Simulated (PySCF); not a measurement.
Au(CO)(OMe), C2H3AuO2 (singlet state).
Bonds: Au1–C2, Au1–O4, C2–O3, O4–C5. Hydrogens: H6, H7, H8 on C5.

The calculation used TDDFT CAM-B3LYP/def2-SVPD, vertical, gas phase, core orbitals frozen in the response, def2 core potentials past Kr in PySCF 2.14.0, density-fitted response routines. Geometry: PBE0-D3(BJ)/def2-SVP; no solvent, vibrations or thermal averaging. Spin–orbit coupling is left out.

Broadening: Gaussians 0.4 eV wide at half height, area fixed by f = 4.319×10⁻⁹ ∫ε dν̃. The width is an assumption, not a result. The curve ends short of the highest state used, and states not computed would add to its high-energy end.

(E (eV), ε (L mol⁻¹ cm⁻¹)): (3.58, 0), (3.62, 0), (3.67, 0), (3.72, 0), (3.77, 0), (3.82, 1), (3.87, 3), (3.91, 5), (3.96, 12), (4.01, 27), (4.06, 58), (4.11, 118), (4.15, 200), (4.20, 360), (4.25, 603), (4.30, 934), (4.35, 1339), (4.39, 1694), (4.44, 2135), (4.49, 2530), (4.54, 2860), (4.59, 3151), (4.64, 3477), (4.68, 3831), (4.73, 4456), (4.78, 5297), (4.83, 6264), (4.88, 7167), (4.92, 7680), (4.97, 7883), (5.02, 7507), (5.07, 6597), (5.12, 5336), (5.16, 4237), (5.21, 2943), (5.26, 1879), (5.31, 1111), (5.36, 626), (5.41, 378), (5.45, 317), (5.50, 391), (5.55, 634), (5.60, 1078), (5.65, 1765)

**Question.** Locate the maxima and give the states behind the curve.

**Answer.** 250 nm (4.96 eV), ε about 7900, made up of S4 (96%) (ε in L mol⁻¹ cm⁻¹; maxima over ε = 5, shares over 10%). At its high-energy end, 5.65 eV, the curve is still rising (ε about 1800, from S5 and S6). The states used: S1 4.18 eV (f 0.0001); S2 4.52 eV (f 0.028); S3 4.68 eV (f 0.014); S4 4.98 eV (f 0.113); S5 5.82 eV (f 0.021); S6 6.00 eV (f 0.120); S7 6.11 eV (f 0.0065); S8 6.24 eV (f 0.0010); S9 6.25 eV (f 0.0030).

**Question.** What would ε be at 4.96 eV, the highest of these maxima, with half the width (0.2 eV)?

**Answer.** About 15000 L mol⁻¹ cm⁻¹ against 7890, a factor of about 1.9; a lone state at its own centre would give exactly 2.

**Question.** Coming from long wavelengths, where does ε first pass 100 L mol⁻¹ cm⁻¹?

**Answer.** At about 303 nm (4.10 eV), 0.08 eV below S1.

**Question.** On this curve, what absorbance would a 10⁻⁵ mol/L sample give at 266 nm over a 1 cm path?

**Answer.** 266 nm is 4.661 eV, where ε is about 3600 L mol⁻¹ cm⁻¹, so A = ε c l ≈ 0.036 (Beer–Lambert, with the gas-phase spectrum and the assumed width).

All these states lie below the vertical ionisation energy of 9.00 eV (ΔSCF).

Hardware: x86-64 server, one thread, no GPU (shared host). Cost: 70 s.
